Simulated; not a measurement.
A set of 12 reactions (redistribution), with CCSD(T)/CBS values in kJ/mol:

| reaction | ΔE |
| --- | --- |
| `O[SiH](Cl)O[SiH2]Cl` + `O[SiH](Cl)[SiH2]F` → `O[Si@@H](Cl)[Si@@H](O)Cl` + `F[SiH2]O[SiH2]Cl` | 0.9 |
| `N[SiH2][SiH](O)F` + `[NH2][GeH2][CH2][SiH3]` → `N[SiH2][SiH](F)[SiH3]` + `[NH2][GeH2][CH2]O` | 220.9 |
| `F[SiH](F)[SiH3]` + `BC(C)(C)F` → `BC(C)(F)[SiH3]` + `C[SiH](F)F` | -45.7 |
| `[CH3][Al]([SH])[Br]` + `C=C[SiH](Cl)C=C` → `[CH3][Al]([SH])[Cl]` + `C=C[SiH](Br)C=C` | -0.4 |
| `[SiH3][Al]1[CH2][SiH2]1` + `[Cl][Al]([Cl])[Cl]` → `[Cl][Al]1[CH2][SiH2]1` + `[SiH3][Al]([Cl])[Cl]` | -3.3 |
| `N[SiH](Cl)O[SiH3]` + `[OH][Al]([OH])[SiH3]` → `N[SiH]([SiH3])O[SiH3]` + `[OH][Al]([OH])[Cl]` | -29.7 |
| `B[S][GaH][SiH3]` + `C=C[SiH2]O` → `O[SiH2][GaH][SiH3]` + `BSC=C` | 123.8 |
| `[AlH2][SiH2][SiH2][SiH3]` + `C[SiH](N)CN` → `C[SiH](N)[CH2][AlH2]` + `N[SiH2][SiH2][SiH3]` | -118.2 |
| `[KH]` + `CSBO` → `C[S][K]` + `BO` | -88.0 |
| `[BH2][Zn][S][SiH3]` + `BO[SiH2]N` → `[BH2][Zn][NH2]` + `BO[SiH2]S[SiH3]` | 88.9 |
| `BB(C)C[SiH3]` + `CC[O][SnH3]` → `BB(C)CC` + `[SiH3]C[O][SnH3]` | 49.1 |
| `N[SiH](N)F` + `[GeH3][Br]` → `N[SiH](F)Br` + `[NH2][GeH3]` | 54.5 |

Program: an electronic-structure code. Geometries: PBE0-D4/def2-TZVP. ΔE: electronic, gas phase. CCSD(T)/CBS is the MP2 limit (def2-TZVPP, def2-QZVPP) plus CCSD(T) − MP2 in def2-TZVPP, frozen cores. This one scheme is used for every species. DFT in def2-TZVPP. B3LYP here is the variant with VWN-RPA as its local correlation; programs differ in this. Elements past krypton have def2 core potentials. For Br, Ga, Ge, K, Sn outer-core shells are correlated without core-valence functions, which leaves a few kJ/mol of doubt a bond. Scalar relativity is left out up to krypton. One conformer a species, not always the lowest. Close contacts that the SMILES don't draw, and that count in the energies: H···Al 2.01 Å in `[AlH2][SiH2][SiH2][SiH3]`.

(1) Give the mean, mean absolute and largest difference (level minus CCSD(T)/CBS, kJ/mol) for: PBE-D4, r2SCAN-D4, PBE0-D4, B3LYP-D4, ωB97X-V, B2PLYP, PBE0, HF/def2-TZVPP, MP2/def2-TZVPP, CCSD/def2-TZVPP, CCSD(T)/def2-TZVPP, HF/def2-QZVPP, SCS-MP2/def2-QZVPP, HF/CBS(def2). (An estimate is asked.)

The largest T1 diagnostic in the set is 0.017, for `[KH]` (customary mark 0.02).

CCSD(T)/CBS is a level of theory with its own doubt, and the functionals carry their triple-zeta basis error, so these figures describe this set and don't rank the functionals.

Results:

(1) The calculation gave: 
| level | mean | mean absolute | largest |
| --- | --- | --- | --- |
| PBE-D4 | -2.2 | 11.7 | -34.3 |
| r2SCAN-D4 | -0.6 | 5.6 | 15.5 |
| PBE0-D4 | 0.2 | 7.0 | -21.7 |
| B3LYP-D4 | -1.0 | 4.7 | 14.4 |
| ωB97X-V | 0.2 | 3.7 | 10.2 |
| B2PLYP | -0.9 | 2.7 | -6.7 |
| PBE0 | -0.3 | 6.9 | -24.0 |
| HF/def2-TZVPP | 3.8 | 11.1 | -26.4 |
| MP2/def2-TZVPP | 0.1 | 4.4 | 15.7 |
| CCSD/def2-TZVPP | 1.2 | 2.0 | 4.7 |
| CCSD(T)/def2-TZVPP | 0.9 | 1.6 | 7.5 |
| HF/def2-QZVPP | 3.5 | 11.4 | -28.3 |
| SCS-MP2/def2-QZVPP | -0.5 | 3.7 | -13.5 |
| HF/CBS(def2) | 3.5 | 11.4 | -28.6 |

Wall-clock times of runs on species here (2 to 15 atoms): PBE-D4/def2-TZVPP single point (48 runs), 0.5 to 5.5 s each on 2 to 4 threads, plus one NVIDIA H100 GPU for 6 of the runs; B3LYP-D4/def2-TZVPP single point (48 runs), 0.8 to 11 s each on 2 to 4 threads, plus one NVIDIA H100 GPU for 6 of the runs; wB97X-V/def2-TZVPP single point (48 runs), 1.3 to 19 s each on 2 to 4 threads, plus one NVIDIA H100 GPU for 6 of the runs; CCSD(T)/def2-QZVPP single point (5 runs), 2.7 to 37 s each on 2 to 4 threads, plus one NVIDIA H100 GPU for 2 of the runs; PBE0-D4/def2-TZVP relaxation (48 runs), 2.1 s to 3.7 min each on 2 to 4 threads, plus one NVIDIA H100 GPU for 7 of the runs; PBE0-D4/def2-TZVP vibrational analysis (33 runs), 10 s to 5 min each on 2 to 4 threads, plus one NVIDIA H100 GPU for 3 of the runs. They ran on various AMD EPYC, Arm Neoverse and Intel Xeon processors (where recorded). Some hosts and some GPUs were shared, so the times are rough. The program was a development build.
